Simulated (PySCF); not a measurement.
Someone meant to run CCSD/def2-SVP (PySCF) on HO, charge -1, singlet, at a GFN2-xTB geometry (a state made from the parent by changing its charge).

Input for PySCF:
```python
from pyscf import gto, scf, cc

mol = gto.Mole()
mol.atom = '''
O    -0.00000000   -0.00000000   -0.10875415
'''
mol.basis = 'def2-svp'
mol.charge = -1
mol.spin = 0
mol.verbose = 3
mol.build()

mf = scf.RHF(mol)
mf.kernel()

mycc = cc.CCSD(mf)
mycc.kernel()
print('E(CCSD) = %.10f' % mycc.e_tot)
mf.analyze()
```

Output, abridged:

```
Traceback (most recent call last):
  File "input.py", line 11, in <module>
  File "site-packages/pyscf/gto/mole.py", line 2604, in build
  File "site-packages/pyscf/gto/mole.py", line 2392, in nelec
RuntimeError: Electron number 9 and spin 0 are not consistent
Note mol.spin = 2S = Nalpha - Nbeta, not 2S+1
```

Q: Why isn't this the intended calculation, and what should change?

A: The line of atom 2 (H) was lost. The run stops with an error: `RuntimeError: Electron number 9 and spin 0 are not consistent`. Mend: put the missing hydrogen line back.
```diff
 mol.atom = '''
-O    -0.00000000   -0.00000000   -0.10875415
+    O    -0.000000   -0.000000   -0.108754
+    H     0.000000    0.000000    0.870033
 '''
```
The mended run converges to -75.47208 Eh.
